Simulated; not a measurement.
C2H2FSn, SMILES `C#[C][SnH][F]` radical. Charge 0, multiplicity 2. Sn takes the def2 core potential.

Cartesian coordinates in Å:
```
C 0.0162 1.3651 -1.3065
C -0.1065 0.5032 -0.4683
Sn -0.5670 -0.9048 0.9951
F 0.7329 -0.5768 2.3794
H 0.1542 2.1196 -2.0477
H -0.2299 -2.5063 0.4480
```

**Question.** List the harmonic frequencies (cm⁻¹, unscaled) at PBE0-D4/def2-TZVP. (Best estimate.)

**Answer.** Computed: 103, 176, 250, 447, 516, 528, 606, 718, 731, 1823, 2122, 3458.

**Question.** Is this a minimum?

**Answer.** Yes, all 12 modes are real.

**Question.** Give the ideal-gas thermochemistry at 298.15 K and 1 bar (rigid rotor, harmonic oscillator; point group C1, symmetry number 1).

**Answer.** Zero-point energy 68.7 kJ/mol; H(298) − E = 86.1 kJ/mol; entropy 332.1 J/(mol·K), of which translation 172.4, rotation 109.9, vibration 44.0, electronic 5.8; G(298) − E = -12.9 kJ/mol.

Wall times of runs on this molecule (6 atoms): PBE0-D4/def2-TZVP relaxation, 14 s; PBE0-D4/def2-TZVP vibrational analysis, 56 s. They ran on 4 threads (processor not recorded). The program was a development build.
